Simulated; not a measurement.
Reactions of C3H9BS (`CB(C)CS`).

Isolated molecules relaxed with PBE0-D4/def2-TZVP; ΔE leaves out vibrations. CCSD(T)/CBS adds triple-zeta CCSD(T) − MP2 to the extrapolated MP2 energy (def2 sets, frozen cores). This one scheme is used for every species, atoms too. Functionals use def2-TZVPP. Open shells (•) are unrestricted, without spin–orbit coupling. Spin–orbit coupling would lower the free atoms: a little for B, C, S. One conformer a species, not always the lowest. Close contacts that the SMILES don't draw, and that count in the energies: S···B 2.35 Å in `CB(C)CS`; H···B 1.43 Å in `B1BC1`; H···B 1.47 Å in `CC1BB1`; S···B 2.15 Å in `CBCS`.

| reaction | B2PLYP (kcal/mol) | HF/CBS(def2) (kcal/mol) | PBE-D4 (kcal/mol) | CCSD(T)/CBS(def2) (kcal/mol) |
| --- | --- | --- | --- | --- |
| `CB(C)CS` + `O[SiH2]O` → `O[SiH2]OCS` + `CBC` | 21.6 | 16.5 | 22.7 | 23.6 |
| `CB(C)CS` + H–F → `CB(C)F` + CH₃SH | -36.2 | -44.2 | -30.9 | -31.7 |
| `CB(C)CS` → `CSB(C)C` | -20.0 | -21.6 | -19.1 | -19.2 |
| `CB(C)CS` + `O[SiH]1[NH][AlH]1` → `O[Si]1(CS)[NH][AlH]1` + `CBC` | 2.4 | -0.6 | 3.9 | 2.8 |
| `CB(C)CS` → `[CH2]` (triplet) + `CB(C)S` | 79.4 | 43.9 | 85.0 | 82.8 |
| `CB(C)CS` + `B1BC1` → `CC1BB1` + `CBCS` | 18.2 | 20.8 | 15.1 | 17.4 |
| `CB(C)CS` + NH₃ → `CB(C)CN` + H₂S | 9.2 | 3.9 | 11.3 | 10.5 |
| `CB(C)CS` + H₂O → `CB(C)CO` + H₂S | 12.0 | 6.4 | 14.0 | 14.6 |
| `CB(C)CS` → `[CH2]` (triplet) + `CBCS` | 111.7 | 80.2 | 114.9 | 114.3 |
| `CB(C)CS` → B• + 3 C• + 9 H• + S• | 1249.0 | 957.7 | 1284.6 | 1259.0 |

Largest T1 diagnostic: 0.014, for `O[SiH]1[NH][AlH]1`.

Wall-clock times of runs on species here (2 to 15 atoms): PBE-D4/def2-TZVPP single point (20 runs), 0.2 to 5.5 s each on 2 to 4 threads, plus one NVIDIA H100 GPU for one of the runs; PBE0-D4/def2-TZVP vibrational analysis (16 runs), 0.8 s to 5.2 min each on 2 to 4 threads. They ran on various AMD EPYC, Arm Neoverse and Intel Xeon processors (where recorded). Some hosts and some GPUs were shared with other jobs. The program was a development build.
